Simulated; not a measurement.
```yaml
crystal:
  periodic: [false, false, false]
  atoms:
    - {symbol: W, position_ang: [0.367785, 0.646790, 0.223567]}
    - {symbol: O, position_ang: [0.348847, 0.615003, 1.998324]}
    - {symbol: O, position_ang: [2.044098, 0.608929, -0.353410]}
    - {symbol: O, position_ang: [-0.501239, 2.083317, -0.347767]}
    - {symbol: N, position_ang: [-0.567307, -0.975112, -0.545049]}
    - {symbol: H, position_ang: [-0.114002, -1.890386, -0.524628]}
    - {symbol: H, position_ang: [-1.578192, -1.088541, -0.451037]}
basis:
  gaussian: {orbitals: x2c-TZVPPall}
total_charge: -1
magnetization: {spin_polarized: true, initial_magnetization: 2}
hamiltonian: {xc: {name: B97M-V}}
kpoints: {mp_grid: {grid: [2, 2, 2]}}
```

```sh
$ dft run in.yaml --threads 4 --pin off --events-out ev --progress --plain --max-ram 3916MiB
```

Output, abridged:

```
Error: invalid value for `basis.gaussian`: such a run doesn't read kpoints; remove what it names
```

(1) What is wrong with this run?

## Answers

(1) The input holds a key that doesn't belong there. The input was rejected before any iteration.

Timing: the run behind this (7 atoms in its input) lasted 0.05 s of wall time on 4 threads of Arm Neoverse V2. The host was shared, and the program was a development build.
